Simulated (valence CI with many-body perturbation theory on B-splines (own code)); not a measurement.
**E1 line list for No87+**

Computed by configuration interaction combined with many-body perturbation theory (CI+MBPT): five valence electrons over a frozen Dirac-Fock core [Ne], a basis of 11 s, 11 p, 10 d, 8 f, 5 g, 2 h functions for each j, with the one-electron correlation potential Σ1, the two-electron term Σ2, the three-electron term Σ3, Breit, model QED; selected CI, second order for the rest, scaled by the run's own slope (own B-spline code, finite nucleus).

The last digits are not significant, and no measured levels were compared; by estimate large intervals hold to a few tenths of a per cent, small ones and those within an open d or f shell to about a per cent. Among the levels kept, up to 3500 cm⁻¹ of a level comes from second order outside the variational space, and about a tenth of that is noise between levels of different J, which matters for small intervals.

Lines 101 to 150 of 596 in falling wavelength, among levels below 4784.1 eV, chosen from the strongest by gf and those to the six lowest levels. Wavelengths and rates use the calculated energies. Electric multipoles are in the length gauge, E1 and E2 with the static RPA response of the core. Weak lines are less certain than strong ones. Lines between different terms over intervals too small for the method are left out, as are lines whose strength nearly cancels. Where a level lies close to another of its J and parity, the split of strength between their lines is uncertain. The highest levels of a list are the least certain.

Levels are named by their leading jj configuration (3d3/2^4 stands for four electrons in 3d with j = 3/2), which in mixed levels can hold well under half, so a name can repeat and another be missing. Letters in brackets count levels of one name in rising energy.

```
λ vac (nm)                               Upper                               Lower   A (s⁻¹)  S (a.u.) with core polarisation  S without
     1.738  (3s^2 3p3/2 3d3/2 3d5/2) J=3/2 [a]      (3s^2 3p3/2^2 3d3/2) J=3/2 [a]  4.50e+11                         4.66e-03   4.70e-03
     1.735  (3s 3p1/2^2 3d3/2 3d5/2) J=7/2 [a]      (3s 3p1/2^2 3p3/2 3d3/2) J=7/2  1.74e+11                         3.59e-03   3.61e-03
     1.734  (3s^2 3p1/2 3d3/2 3d5/2) J=5/2 [c]  (3s^2 3p1/2 3p3/2 3d3/2) J=3/2 [c]  1.62e+12                         2.51e-02   2.53e-02
     1.732  (3s 3p1/2 3p3/2^2 3d5/2) J=3/2 [b]            (3s 3p1/2 3p3/2^3) J=5/2  8.51e+11                         8.72e-03   8.80e-03
     1.731  (3s 3p1/2 3p3/2^2 3d5/2) J=3/2 [c]        (3s 3p1/2 3p3/2^3) J=3/2 [b]  3.36e+11                         3.44e-03   3.47e-03
     1.731  (3s^2 3p3/2 3d3/2 3d5/2) J=1/2 [a]          (3s^2 3p3/2^2 3d3/2) J=1/2  7.30e+11                         3.74e-03   3.77e-03
     1.731          (3s 3p1/2^2 3d5/2^2) J=3/2  (3s 3p1/2^2 3p3/2 3d5/2) J=3/2 [b]  4.79e+11                         4.91e-03   4.95e-03
     1.731  (3s 3p1/2^2 3d3/2 3d5/2) J=3/2 [b]  (3s 3p1/2^2 3p3/2 3d3/2) J=1/2 [b]  4.49e+11                         4.59e-03   4.63e-03
     1.728          (3s 3p1/2^2 3d5/2^2) J=7/2  (3s^2 3p1/2 3d3/2 3d5/2) J=5/2 [a]  7.95e+11                         1.62e-02   1.63e-02
     1.727          (3s 3p1/2^2 3d5/2^2) J=9/2  (3s 3p1/2^2 3p3/2 3d5/2) J=7/2 [a]  1.67e+12                         4.24e-02   4.28e-02
     1.723          (3s 3p1/2^2 3d5/2^2) J=3/2      (3s 3p1/2^2 3p3/2 3d5/2) J=1/2  7.15e+11                         7.22e-03   7.29e-03
     1.722  (3s^2 3p1/2 3p3/2 3d5/2) J=3/2 [a]          (3s^2 3p1/2 3p3/2^2) J=3/2  1.08e+12                         1.09e-02   1.10e-02
     1.721          (3s^2 3p1/2 3d5/2^2) J=5/2  (3s^2 3p1/2 3p3/2 3d5/2) J=7/2 [b]  4.82e+11                         7.28e-03   7.34e-03
     1.720  (3s^2 3p3/2 3d3/2 3d5/2) J=5/2 [a]          (3s^2 3p3/2^2 3d3/2) J=5/2  3.27e+11                         4.93e-03   4.97e-03
     1.719  (3s^2 3p3/2 3d3/2 3d5/2) J=5/2 [b]          (3s^2 3p3/2^2 3d3/2) J=5/2  5.44e+11                         8.18e-03   8.25e-03
     1.719  (3s 3p1/2 3p3/2^2 3d5/2) J=3/2 [c]            (3s 3p1/2 3p3/2^3) J=1/2  4.94e+11                         4.95e-03   4.99e-03
     1.717  (3s^2 3p3/2 3d3/2 3d5/2) J=5/2 [c]      (3s^2 3p3/2^2 3d3/2) J=3/2 [b]  2.29e+11                         3.43e-03   3.46e-03
     1.714  (3s 3p1/2^2 3d3/2 3d5/2) J=5/2 [b]  (3s 3p1/2^2 3p3/2 3d3/2) J=3/2 [b]  7.70e+11                         1.15e-02   1.16e-02
     1.710  (3s^2 3p1/2 3p3/2 3d5/2) J=5/2 [a]          (3s^2 3p1/2 3p3/2^2) J=3/2  3.94e+11                         5.83e-03   5.88e-03
     1.710  (3s^2 3p3/2 3d3/2 3d5/2) J=3/2 [b]      (3s^2 3p3/2^2 3d3/2) J=3/2 [b]  1.26e+12                         1.25e-02   1.26e-02
     1.710  (3s 3p1/2 3p3/2^2 3d5/2) J=1/2 [c]        (3s 3p1/2 3p3/2^3) J=3/2 [b]  9.88e+11                         4.87e-03   4.92e-03
     1.709      (3s 3p1/2^2 3d3/2 3d5/2) J=1/2  (3s 3p1/2^2 3p3/2 3d3/2) J=1/2 [b]  1.10e+12                         5.42e-03   5.46e-03
     1.709  (3s^2 3p3/2 3d3/2 3d5/2) J=7/2 [b]          (3s^2 3p3/2^2 3d3/2) J=7/2  1.22e+12                         2.40e-02   2.42e-02
     1.709      (3s 3p1/2^2 3p3/2 3d5/2) J=5/2          (3s 3p1/2^2 3p3/2^2) J=5/2  1.15e+12                         1.69e-02   1.71e-02
     1.708  (3s 3p1/2 3p3/2^2 3d5/2) J=5/2 [a]        (3s 3p1/2 3p3/2^3) J=3/2 [a]  3.55e+11                         5.23e-03   5.28e-03
     1.707          (3s^2 3p1/2^2 3d5/2) J=5/2          (3s^2 3p1/2^2 3p3/2) J=3/2  1.67e+12                         2.46e-02   2.48e-02
     1.706  (3s^2 3p3/2 3d3/2 3d5/2) J=3/2 [a]          (3s^2 3p3/2^2 3d3/2) J=5/2  3.34e+11                         3.27e-03   3.30e-03
     1.706  (3s^2 3p1/2 3d3/2 3d5/2) J=5/2 [a]  (3s^2 3p1/2 3p3/2 3d3/2) J=5/2 [a]  4.06e+11                         5.97e-03   6.02e-03
     1.703  (3s^2 3p1/2 3p3/2 3d5/2) J=3/2 [b]          (3s^2 3p1/2 3p3/2^2) J=1/2  1.65e+12                         1.61e-02   1.62e-02
     1.703  (3s^2 3p1/2 3d3/2 3d5/2) J=3/2 [b]  (3s^2 3p1/2 3p3/2 3d3/2) J=3/2 [c]  4.10e+11                         3.99e-03   4.03e-03
     1.701  (3s 3p1/2^2 3p3/2 3d5/2) J=3/2 [b]  (3s^2 3p1/2 3p3/2 3d3/2) J=1/2 [a]  5.15e+11                         5.00e-03   5.05e-03
     1.701  (3s 3p1/2^2 3d3/2 3d5/2) J=7/2 [b]          (3s^2 3p1/2 3d3/2^2) J=5/2  6.35e+11                         1.23e-02   1.25e-02
     1.701  (3s^2 3p1/2 3d3/2 3d5/2) J=5/2 [b]  (3s^2 3p1/2 3p3/2 3d3/2) J=3/2 [b]  1.40e+12                         2.04e-02   2.06e-02
     1.700  (3s^2 3p1/2 3d3/2 3d5/2) J=7/2 [a]  (3s^2 3p1/2 3p3/2 3d3/2) J=5/2 [a]  1.38e+12                         2.68e-02   2.70e-02
     1.697  (3s 3p1/2 3p3/2^2 3d5/2) J=1/2 [c]            (3s 3p1/2 3p3/2^3) J=1/2  1.16e+12                         5.60e-03   5.65e-03
     1.696      (3s^2 3p1/2 3d3/2 3d5/2) J=9/2      (3s^2 3p1/2 3p3/2 3d3/2) J=7/2  1.73e+12                         4.16e-02   4.19e-02
     1.695      (3s^2 3p1/2 3p3/2 3d5/2) J=1/2          (3s^2 3p1/2 3p3/2^2) J=1/2  2.07e+12                         9.94e-03   1.00e-02
     1.694          (3s 3p1/2^2 3d5/2^2) J=7/2  (3s 3p1/2^2 3p3/2 3d5/2) J=7/2 [b]  7.37e+11                         1.41e-02   1.43e-02
     1.693  (3s^2 3p1/2 3p3/2 3d5/2) J=5/2 [b]          (3s^2 3p1/2 3p3/2^2) J=5/2  5.92e+11                         8.52e-03   8.60e-03
     1.693  (3s 3p1/2^2 3d3/2 3d5/2) J=7/2 [a]  (3s 3p1/2^2 3p3/2 3d3/2) J=5/2 [a]  1.33e+12                         2.55e-02   2.57e-02
     1.692  (3s^2 3p1/2 3d3/2 3d5/2) J=3/2 [a]  (3s^2 3p1/2 3p3/2 3d3/2) J=3/2 [b]  8.94e+11                         8.56e-03   8.63e-03
     1.690      (3s 3p1/2^2 3p3/2 3d5/2) J=1/2          (3s 3p1/2^2 3p3/2^2) J=1/2  1.52e+12                         7.27e-03   7.33e-03
     1.690          (3s 3p1/2^2 3d5/2^2) J=5/2  (3s 3p1/2^2 3p3/2 3d5/2) J=3/2 [a]  3.60e+11                         5.14e-03   5.18e-03
     1.690  (3s^2 3p3/2 3d3/2 3d5/2) J=3/2 [c]      (3s^2 3p3/2^2 3d3/2) J=3/2 [b]  7.13e+11                         6.80e-03   6.86e-03
     1.688  (3s 3p1/2^2 3d3/2 3d5/2) J=5/2 [a]  (3s 3p1/2^2 3p3/2 3d3/2) J=3/2 [a]  1.35e+12                         1.92e-02   1.93e-02
     1.686  (3s^2 3p1/2 3d3/2 3d5/2) J=3/2 [a]  (3s^2 3p1/2 3p3/2 3d3/2) J=1/2 [a]  4.89e+11                         4.63e-03   4.67e-03
     1.686  (3s^2 3p1/2 3d3/2 3d5/2) J=3/2 [b]  (3s^2 3p1/2 3p3/2 3d3/2) J=1/2 [b]  1.28e+12                         1.21e-02   1.22e-02
     1.686  (3s^2 3p3/2 3d3/2 3d5/2) J=1/2 [b]      (3s^2 3p3/2^2 3d3/2) J=3/2 [b]  1.66e+12                         7.84e-03   7.91e-03
     1.685  (3s 3p1/2^2 3p3/2 3d5/2) J=7/2 [a]          (3s 3p1/2^2 3p3/2^2) J=5/2  1.77e+12                         3.34e-02   3.37e-02
     1.684  (3s 3p1/2 3p3/2^2 3d5/2) J=3/2 [a]        (3s 3p1/2 3p3/2^3) J=3/2 [a]  1.53e+12                         1.44e-02   1.45e-02
```

Time and hardware: a run of the calculation behind this took 2.4 min on one thread of Arm Neoverse V1. The host was shared, so the time is rough.
